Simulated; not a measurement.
`C[O][Al]([NH2])[SiH3]`, relaxed with RKS PBE0-D4/def2-TZVP in the Gaussian-basis code of the program from a PBE-D4/def2-SVP geometry. The force threshold is 0.005 eV/Å; the program also tests the step.

The species carries charge 0 and has multiplicity 1.

Start:

```xyz
13

C     2.049   -1.228    0.146
O     1.278   -0.424   -0.700
Al   -0.229    0.397   -0.591
N    -0.715    1.315   -2.036
Si   -1.631    0.297    1.416
H     1.609   -1.354    1.165
H     2.180   -2.248   -0.283
H     3.069   -0.798    0.281
H    -0.171    1.369   -2.900
H    -1.574    1.861   -2.124
H    -2.480    1.537    1.570
H    -2.578   -0.879    1.383
H    -0.807    0.154    2.673
```

Task: By how much does the energy fall, and how many steps does the optimiser take? (Estimate.)

Result: the program gave: 5.82 kJ/mol, in 29 steps, 2 of them rejected.

Task: Which bonds change most? (Estimate.)

Result: The calculation gave: O2–Al3 from 1.720 to 1.689 Å; Si5–H11 from 1.510 to 1.491 Å; Si5–H12 from 1.511 to 1.492 Å; C1–H7 from 1.115 to 1.095 Å.

Task: Give the relaxed structure. (Best estimate.)

Result: The calculation gave: 
```xyz
13

C     1.955   -1.308    0.121
O     1.256   -0.443   -0.721
Al   -0.191    0.421   -0.601
N    -0.650    1.406   -1.988
Si   -1.578    0.305    1.409
H     1.451   -1.462    1.085
H     2.073   -2.288   -0.355
H     2.955   -0.912    0.327
H    -0.119    1.491   -2.840
H    -1.486    1.963   -2.035
H    -2.802    1.148    1.292
H    -2.027   -1.090    1.688
H    -0.836    0.768    2.617
```

Wall-clock time of a run on this molecule (13 atoms): PBE0-D4/def2-TZVP relaxation, 2 min. It ran on 4 threads of Arm Neoverse V1. The host was shared, and the program was a development build.
